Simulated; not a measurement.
Consider the adduct formation: `[CH3][AlH][CH3]` + silanol → `[CH3][AlH-]([CH3])[OH+][SiH3]`.

Program: an electronic-structure code. Geometries: PBE0-D4/def2-TZVP. ΔE: electronic, gas phase. CCSD(T)/CBS adds triple-zeta CCSD(T) − MP2 to the extrapolated MP2 energy (def2 sets, frozen cores). Functionals use def2-TZVPP. One conformer a species, not always the lowest.

`[CH3][AlH][CH3]`:

```xyz
10

C     1.695   -0.279   -0.181
Al   -0.103   -0.442    0.567
C    -1.609    0.547   -0.190
H     1.696   -0.496   -1.255
H     2.425   -0.937    0.297
H     2.059    0.750   -0.080
H    -0.366   -1.382    1.829
H    -1.347    1.122   -1.081
H    -2.430   -0.129   -0.454
H    -2.019    1.246    0.548
```

`O[SiH3]`:

```xyz
6

O    -0.570   -0.198    1.131
Si    0.008    0.055   -0.391
H     0.064   -0.253    1.846
H     0.753    1.341   -0.490
H    -1.179    0.092   -1.275
H     0.924   -1.037   -0.821
```

`[CH3][AlH-]([CH3])[OH+][SiH3]`:

```xyz
16

C    -0.147    1.743   -1.450
Al   -0.340    0.597    0.134
C    -2.129    0.062    0.742
O     0.572   -1.088   -0.329
Si    1.913   -1.417    0.673
H    -0.719    1.364   -2.305
H    -0.519    2.755   -1.254
H     0.895    1.845   -1.770
H     0.816    0.724    1.278
H    -2.736   -0.349   -0.073
H    -2.096   -0.688    1.538
H    -2.685    0.920    1.137
H     0.332   -1.733   -0.998
H     1.498   -1.608    2.074
H     2.970   -0.407    0.487
H     2.375   -2.721    0.117
```

```tsv
level	ΔE (kJ/mol)
LDA (SPW92)	-104.1
revPBE-D4	-75.1
BHLYP-D4	-82.1
PBE-QIDH	-79.4
BHLYP	-66.1
LC-ωPBE	-72.7
SCS-MP2/def2-TZVPP	-72.0
SCS-MP2/def2-QZVPP	-72.2
```

Task: What does CCSD(T)/CBS give? (Estimate.)

Result: Computed: -79.4 kJ/mol. The listed levels differ from it by -24.7, 4.3, -2.7, 0.0, 13.3, 6.7, 7.4, 7.2 kJ/mol.

Largest T1 diagnostic among the species: 0.011.

In def2-TZVPP, CCSD(T) changes the Hartree–Fock value by −27.4 kJ/mol (the triples alone add −3.5 kJ/mol) and MP2 changes it by −27.1 kJ/mol. The D4 term adds −18.7 kJ/mol with B3LYP and −10.7 kJ/mol with PBE0; it sums over pairs of atoms, weighted by their polarisabilities, and B3LYP, whose exchange is more repulsive, gets the larger term. At CCSD(T), def2-SVP lies −12.5 kJ/mol from the extrapolated value and def2-TZVPP +0.8 kJ/mol.

CCSD(T)/CBS has its own doubt, a few kJ/mol and more with outer-core shells, so smaller differences from it don't rank the levels.

B3LYP here is the variant with VWN-RPA as its local correlation; programs differ in this.

Wall times of runs on species here (6 to 16 atoms): CCSD(T)/def2-SVP single point (3 runs), 0.4 to 13 s each on 2 to 4 threads; PBE-D4/def2-TZVPP single point (3 runs), 1.1 to 4 s each on 2 to 4 threads; BHLYP-D4/def2-TZVPP single point (3 runs), 1 to 5.5 s each on 2 to 4 threads; LC-wPBE/def2-TZVPP single point, 4 s on 4 threads; MP2/def2-QZVPP single point (3 runs), 4.3 to 44 s each on 2 to 4 threads; PBE0-D4/def2-TZVP vibrational analysis (3 runs), 22 s to 5.6 min each on 2 to 4 threads. The processor was Arm Neoverse V2 (where recorded). Some hosts were shared with other jobs. The program was a development build.
